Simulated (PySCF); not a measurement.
Someone meant to run PySCF with HF/6-31G** on dimethyl selenide (C₂H₆Se), singlet, at a GFN2-xTB geometry.

PySCF was given this input:
```python
from pyscf import gto, scf

mol = gto.Mole()
mol.atom = '''
C     1.42745564   -0.35252996    0.80410118
Se    0.01857231    0.17766848   -0.43947715
C    -1.49174355   -0.26246801    0.71714532
H     1.32047632   -1.40944573    1.03668694
H     2.38153568   -0.17314924    0.31701118
H     1,35160354    0.24752203    1.70786870
H    -1.46408325   -1.32353763    0.95374167
H    -2.40230747   -0.02556005    0.17451211
H    -1.43295603    0.33343014    1.62492343
'''
mol.basis = '6-31g**'
mol.charge = 0
mol.spin = 0
mol.verbose = 4
mol.build()

mf = scf.RHF(mol)
mf.kernel()
mf.analyze()
```

What the program printed (banner, timings and long lists left out):

```
MO #3   energy= -54.1040350796363  occ= 2
MO #4   energy= -54.103158411208   occ= 2
MO #5   energy= -54.1027018930639  occ= 2
MO #6   energy= -11.1140684495225  occ= 2
MO #7   energy= -11.0293448359029  occ= 2
MO #8   energy= -8.75169883499332  occ= 2
MO #9   energy= -6.48641393615804  occ= 2
MO #10  energy= -6.48220968760793  occ= 2
MO #11  energy= -6.47827935378406  occ= 2
MO #12  energy= -2.45445141676232  occ= 2
MO #13  energy= -2.45246655982185  occ= 2
MO #14  energy= -2.4479166405954   occ= 2
MO #15  energy= -2.4434420209583   occ= 2
MO #16  energy= -2.4429821993293   occ= 2
MO #17  energy= -0.863588720964572 occ= 2
MO #18  energy= -0.744440910322976 occ= 2
MO #19  energy= -0.607302139047384 occ= 2
MO #20  energy= -0.454013597047573 occ= 2
MO #21  energy= -0.451295576485184 occ= 2
MO #22  energy= -0.416036781802817 occ= 2
MO #23  energy= -0.376022210285519 occ= 2
MO #24  energy= -0.303986535388891 occ= 2
MO #25  energy= -0.266790285188577 occ= 2
MO #26  energy= -0.192029268149605 occ= 2
MO #27  energy= -0.0436611646074905 occ= 0
MO #28  energy= 0.304030230098797  occ= 0
MO #29  energy= 0.361490584749993  occ= 0
MO #30  energy= 0.378313446772365  occ= 0
MO #31  energy= 0.420651697285209  occ= 0
MO #32  energy= 0.426155894198011  occ= 0
MO #33  energy= 0.472447301862337  occ= 0
MO #34  energy= 0.49244660043351   occ= 0
 ** Mulliken pop on meta-lowdin orthogonal AOs  **
 ** Mulliken pop  **
 ** Mulliken atomic charges  **
charge of    0C =      0.49922
charge of    1Se =      0.45769
charge of    2C =     -0.35148
charge of    3H =      0.06049
charge of    4H =      0.05241
charge of    5H =     -1.00000
charge of    6H =      0.09131
charge of    7H =      0.08055
charge of    8H =      0.10982
Dipole moment(X, Y, Z, Debye): -0.22196, -168882375.75005,  1.99749
```

### Question
Diagnose this run.

### Answer
A coordinate of atom 6 has a decimal comma. The run doesn't converge: `SCF not converged.`. Mend: use a decimal point.
```diff
 mol.atom = '''
-C     1.42745564   -0.35252996    0.80410118
-Se    0.01857231    0.17766848   -0.43947715
-C    -1.49174355   -0.26246801    0.71714532
-H     1.32047632   -1.40944573    1.03668694
-H     2.38153568   -0.17314924    0.31701118
-H     1,35160354    0.24752203    1.70786870
-H    -1.46408325   -1.32353763    0.95374167
-H    -2.40230747   -0.02556005    0.17451211
-H    -1.43295603    0.33343014    1.62492343
+    C     1.427456   -0.352530    0.804101
+    Se    0.018572    0.177668   -0.439477
+    C    -1.491744   -0.262468    0.717145
+    H     1.320476   -1.409446    1.036687
+    H     2.381536   -0.173149    0.317011
+    H     1.351604    0.247522    1.707869
+    H    -1.464083   -1.323538    0.953742
+    H    -2.402307   -0.025560    0.174512
+    H    -1.432956    0.333430    1.624923
 '''
```
The mended run converges to -2478.76738 Eh.
